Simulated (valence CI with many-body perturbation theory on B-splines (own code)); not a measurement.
**Level structure of Lv¹¹⁺**

Level of theory: configuration interaction combined with many-body perturbation theory (CI+MBPT): five valence electrons over a frozen Dirac-Fock core [Rn] 5f14, a basis of 7 s, 7 p, 8 d, 6 f, 4 g, 1 h functions for each j, with the one-electron correlation potential Σ1, the two-electron term Σ2, the three-electron term Σ3, Breit, model QED; selected CI, second order for the rest, scaled by the run's own slope (own B-spline code, finite nucleus).

No measured levels were compared; by estimate terms of the open shell hold to 2 to 4 % of their energy, and close levels can change places. Core correlation moves these levels by up to 17000 cm⁻¹, and in measured spectra 5 to 20 % of such shifts remained as error; rates that hang on mixing are uncertain with them. Among the levels kept, up to 610 cm⁻¹ of a level comes from second order outside the variational space, and about a tenth of that is noise between levels of different J, which matters for small intervals. Only levels of the ground parity were solved; by the run's estimate the other parity begins above the list, which can be wrong where configurations are misplaced. The start configuration was taken from a lighter ion of the sequence.

Levels 1 to 45 of 48, with energies above the lowest level, (6d3/2^4 6d5/2) J=5/2. "Leading %" is the weight of the configuration and term that name the level; weights of strongly mixed levels are sums over their largest components and can fall short. In the jj column 3d3/2^4 stands for four electrons in 3d with j = 3/2. Lifetimes count E1, E2, E3, M1 and M2 decay at the calculated energies, and are blank where another channel may lead or the interval is too uncertain; long ones can be off by a factor of two.

| No. | Configuration | Term | J | E (cm⁻¹) | Leading % | Lifetime | Second component | g | Leading jj |
| --- | --- | --- | --- | --- | --- | --- | --- | --- | --- |
| 1 | 6d⁵ | ⁴P | 5/2 | 0.0 | 27 |  | 22 % 6d⁵ ²D | 1.341 | 6d3/2^4 6d5/2 (93 %) |
| 2 | 6d⁵ | ⁶S | 5/2 | 42500 | 38 | 358 μs | 22 % 6d⁵ ²F | 1.342 | 6d3/2^3 6d5/2^2 (89 %) |
| 3 | 6d⁵ | ⁴G | 7/2 | 56040 | 33 | 643 μs | 23 % 6d⁵ ⁴D | 1.172 | 6d3/2^3 6d5/2^2 (98 %) |
| 4 | 6d⁵ | ⁴D | 3/2 | 57302 | 41 | 279 μs | 29 % 6d⁵ ⁴P | 1.188 | 6d3/2^3 6d5/2^2 (97 %) |
| 5 | 6d⁵ | ²H | 11/2 | 59898 | 41 |  | 35 % 6d⁵ ⁴G | 1.117 | 6d3/2^3 6d5/2^2 (97 %) |
| 6 | 6d⁵ | ⁴G | 9/2 | 63660 | 31 | 87.6 ms | 29 % 6d⁵ ²G | 1.146 | 6d3/2^3 6d5/2^2 (95 %) |
| 7 | 6d⁵ | ⁴D | 5/2 | 65693 | 30 | 4.77 ms | 29 % 6d⁵ ²D | 1.142 | 6d3/2^3 6d5/2^2 (91 %) |
| 8 | 6d⁵ | ⁴P | 1/2 | 67792 | 42 | 33.4 ms | 28 % 6d⁵ ²S | 1.788 | 6d3/2^3 6d5/2^2 (87 %) |
| 9 | 6d⁵ | ²F | 7/2 | 71993 | 39 | 13.7 ms | 33 % 6d⁵ ²G | 1.076 | 6d3/2^3 6d5/2^2 (96 %) |
| 10 | 6d⁵ | ²D | 3/2 | 87130 | 57 | 1.74 ms | 22 % 6d⁵ ⁴F | 0.793 | 6d3/2^3 6d5/2^2 (84 %) |
| 11 | 6d⁵ | ⁶S | 5/2 | 98369 | 30 | 145 μs | 28 % 6d⁵ ²D | 1.300 | 6d3/2^2 6d5/2^3 (87 %) |
| 12 | 6d⁵ | ⁴D | 7/2 | 107130 | 52 | 275 μs | 39 % 6d⁵ ⁴G | 1.220 | 6d3/2^2 6d5/2^3 (97 %) |
| 13 | 6d⁵ | ²I | 11/2 | 110150 | 50 | 399 μs | 47 % 6d⁵ ⁴G | 1.092 | 6d3/2^2 6d5/2^3 (98 %) |
| 14 | 6d⁵ | ⁴G | 9/2 | 111040 | 59 | 409 μs | 36 % 6d⁵ ²G | 1.150 | 6d3/2^2 6d5/2^3 (95 %) |
| 15 | 6d⁵ | ⁴D | 1/2 | 112530 | 75 | 225 μs | 16 % 6d⁵ ²S | 0.518 | 6d3/2^2 6d5/2^3 (95 %) |
| 16 | 6d⁵ | ⁴P | 3/2 | 116200 | 51 | 144 μs | 34 % 6d⁵ ⁴F | 1.170 | 6d3/2^2 6d5/2^3 (95 %) |
| 17 | 6d⁵ | ²F | 5/2 | 116900 | 42 | 273 μs | 28 % 6d⁵ ⁴D | 1.007 | 6d3/2^2 6d5/2^3 (94 %) |
| 18 | 6d⁵ | ²I | 13/2 | 117360 | 99 | 1.85 ms |  | 1.076 | 6d3/2^2 6d5/2^3 (99 %) |
| 19 | 6d⁵ | ²H | 9/2 | 125400 | 51 | 202 μs | 47 % 6d⁵ ⁴F | 1.113 | 6d3/2^2 6d5/2^3 (98 %) |
| 20 | 6d⁵ | ²G | 7/2 | 125620 | 57 | 744 μs | 36 % 6d⁵ ²F | 0.998 | 6d3/2^2 6d5/2^3 (97 %) |
| 21 | 6d⁵ | ⁴F | 5/2 | 127290 | 64 | 208 μs | 24 % 6d⁵ ²D | 1.052 | 6d3/2^2 6d5/2^3 (96 %) |
| 22 | 6d⁵ | ²D | 3/2 | 129110 | 86 | 469 μs | 8 % 6d⁵ ⁴D | 0.861 | 6d3/2^2 6d5/2^3 (84 %) |
| 23 | 6d⁵ | ⁴P | 1/2 | 133640 | 42 | 242 μs | 35 % 6d⁵ ²P | 1.793 | 6d3/2^2 6d5/2^3 (81 %) |
| 24 | 6d⁵ | ²G | 7/2 | 135160 | 45 | 370 μs | 32 % 6d⁵ ²F | 1.044 | 6d3/2^2 6d5/2^3 (93 %) |
| 25 | 6d⁴7s | ⁴P | 1/2 | 144380 | 45 | 88.2 μs | 28 % 6d⁴7s ⁶D | 2.449 | 6d3/2^4 7s (89 %) |
| 26 | 6d⁵ | ²G | 9/2 | 144410 | 76 | 611 μs | 12 % 6d⁵ ²H | 1.107 | 6d3/2^2 6d5/2^3 (95 %) |
| 27 | 6d⁵ | ²P | 3/2 | 157420 | 71 | 483 μs | 24 % 6d⁵ ²D | 1.188 | 6d3/2^2 6d5/2^3 (93 %) |
| 28 | 6d⁵ | ²D | 5/2 | 160180 | 56 | 184 μs | 15 % 6d⁵ ⁴D | 1.260 | 6d3/2^2 6d5/2^3 (66 %) |
| 29 | 6d⁵ | ²F | 5/2 | 166160 | 32 | 98.5 μs | 24 % 6d⁵ ⁴P | 1.163 | 6d3/2 6d5/2^4 (73 %) |
| 30 | 6d⁵ | ²F | 7/2 | 174090 | 30 | 124 μs | 27 % 6d⁵ ⁴F | 1.189 | 6d3/2 6d5/2^4 (97 %) |
| 31 | 6d⁵ | ²D | 3/2 | 175870 | 29 | 102 μs | 29 % 6d⁵ ⁴D | 0.996 | 6d3/2 6d5/2^4 (94 %) |
| 32 | 6d⁵ | ²H | 11/2 | 178390 | 56 | 151 μs | 26 % 6d⁵ ²I | 1.075 | 6d3/2 6d5/2^4 (98 %) |
| 33 | 6d⁵ | ²G | 9/2 | 183750 | 54 | 177 μs | 18 % 6d⁵ ²H | 1.118 | 6d3/2 6d5/2^4 (94 %) |
| 34 | 6d⁴7s | ⁶D | 3/2 | 186020 | 60 | 80.7 μs | 30 % 6d⁴7s ⁴P | 1.762 | 6d3/2^3 6d5/2 7s (92 %) |
| 35 | 6d⁵ | ²D | 5/2 | 188180 | 63 | 155 μs | 21 % 6d⁵ ²F | 1.120 | 6d3/2 6d5/2^4 (87 %) |
| 36 | 6d⁵ | ²G | 7/2 | 190330 | 53 | 178 μs | 32 % 6d⁵ ²F | 1.010 | 6d3/2 6d5/2^4 (93 %) |
| 37 | 6d⁵ | ²P | 1/2 | 197510 | 48 | 124 μs | 31 % 6d⁵ ²S | 1.237 | 6d3/2 6d5/2^4 (84 %) |
| 38 | 6d⁴7s | ⁶D | 5/2 | 201250 | 48 | 71.9 μs | 14 % 6d⁴7s ⁴D | 1.440 | 6d3/2^3 6d5/2 7s (82 %) |
| 39 | 6d⁴7s | ²P | 1/2 | 202740 | 33 | 24.1 μs | 30 % 6d⁴7s ⁴D | 1.208 | 6d3/2^3 6d5/2 7s (82 %) |
| 40 | 6d⁴7s | ⁴F | 9/2 | 205010 | 32 | 42.3 μs | 18 % 6d⁴7s ²G | 1.228 | 6d3/2^3 6d5/2 7s (92 %) |
| 41 | 6d⁴7s | ⁴F | 7/2 | 205080 | 25 | 71.6 μs | 22 % 6d⁴7s ⁶D | 1.202 | 6d3/2^3 6d5/2 7s (89 %) |
| 42 | 6d⁴7s | ²G | 7/2 | 214590 | 26 | 34.7 μs | 25 % 6d⁴7s ⁴H | 1.039 | 6d3/2^3 6d5/2 7s (90 %) |
| 43 | 6d⁵ | ²D | 3/2 | 215350 | 69 | 107 μs | 16 % 6d⁵ ²P | 0.871 | 6d3/2 6d5/2^4 (87 %) |
| 44 | 6d⁴7s | ⁴D | 3/2 | 216310 | 33 | 32.9 μs | 22 % 6d⁴7s ⁴F | 0.958 | 6d3/2^3 6d5/2 7s (88 %) |
| 45 | 6d⁴7s | ⁴G | 5/2 | 220020 | 29 | 32.9 μs | 27 % 6d⁴7s ²F | 0.940 | 6d3/2^3 6d5/2 7s (91 %) |

Where two levels of one J and parity lie close, their mixing, g and order are uncertain.

The ionisation energy to 6d⁴ ³P0 of the next ion comes out as 179.34 eV. All 48 levels together are meant to be complete up to 249760 cm⁻¹.

The calculation behind this took 12 min of wall time on one thread of Intel Xeon at 2.3 GHz. The host was shared, so the time is rough.
